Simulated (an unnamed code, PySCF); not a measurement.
H6AlP, singlet, at a GFN2-xTB geometry (such geometries of metal compounds can be far from the true shape), with bond 8-5 at 1.8 times its length. Base run: CASSCF(6,6)/STO-3G run with PySCF.

The PySCF input:
```python
from pyscf import gto, scf, mcscf
import numpy

mol = gto.M(
    atom='''
Al    0.553260    1.018878    0.717789
H     1.562671   -0.066046    1.267325
H     1.033407    1.935871   -0.455214
H    -0.625323    1.465496    1.640090
P    -0.510589   -0.805919   -0.614112
H     0.581357   -1.336264   -1.277227
H    -1.439984   -1.268967   -1.532790
H    -0.753747   -2.751348    0.920102
''',
    basis='sto-3g',
    charge=0,
    spin=0,
    verbose=3,
)

mf = scf.RHF(mol)
mf.kernel()
mc = mcscf.CASSCF(mf, 6, 6)
mc.fix_spin_(ss=0.0)
mc.kernel()
occ = numpy.linalg.eigvalsh(mc.fcisolver.make_rdm1(mc.ci, mc.ncas, mc.nelecas))[::-1]
ss = mc.fcisolver.spin_square(mc.ci, mc.ncas, mc.nelecas)[0]
print('natural occupations', occ.round(4), ' <S^2>', round(ss, 4))
```

Programs used: unnamed code, PySCF; a row that names a program was run with it.

The base run was repeated with changes; each row names its change, and settings that it needs were set with it.

| change | ΔE vs base (kcal/mol) | natural occupations | <S^2> of the state | outcome |
|---|---|---|---|---|
| base | 0.000 | 1.98 1.97 1.54 0.46 0.03 0.02 | 0.00 | converged |
| solver = newton | - | - | - | not converged |
| active space = 4 electrons, 6 orbitals | ? | ? | 0.00 | converged |
| fix_spin_ = off | 0.000 | 1.98 1.97 1.54 0.46 0.03 0.02 | 0.00 | converged |
| state_average = 2 states | 8.76 | - | - | converged |
| active space = 2 electrons, 4 orbitals | ? | ? | 0.00 | converged |
| orbitals = fixed (CASCI); correction = SC-NEVPT2 | ? | ? | 0.00 | converged |
| conv_tol = 1e-5 | 0.000 | 1.98 1.97 1.54 0.46 0.03 0.02 | 0.00 | converged |
| code = unnamed; correction = SC-NEVPT2, all electrons | -33.34 | - | - | converged |
| active space = 8 electrons, 9 orbitals | -10.80 | 1.98 1.97 1.97 1.54 0.46 0.03 0.03 0.02 0.00 | 0.00 | converged |
| active space = 6 electrons, 8 orbitals | 0.581 | 1.98 1.97 1.54 0.46 0.03 0.02 0.00 0.00 | 0.00 | converged |

Task: What belongs in the gaps?

Result: 
- active space = 4 electrons, 6 orbitals, ΔE vs base (kcal/mol): 11.13
- active space = 4 electrons, 6 orbitals, natural occupations: 1.97 1.54 0.46 0.03 0.00 0.00
- active space = 2 electrons, 4 orbitals, ΔE vs base (kcal/mol): 21.23
- active space = 2 electrons, 4 orbitals, natural occupations: 1.54 0.46 0.00 0.00
- orbitals = fixed (CASCI); correction = SC-NEVPT2, ΔE vs base (kcal/mol): -21.75
- orbitals = fixed (CASCI); correction = SC-NEVPT2, natural occupations: 2.00 2.00 1.57 0.43 0.00 0.00

Active orbitals are taken around the Fermi level unless the row says otherwise; CASSCF can end in different local minima, and two programs can end on different orbitals. State-averaged rows give the lowest state.
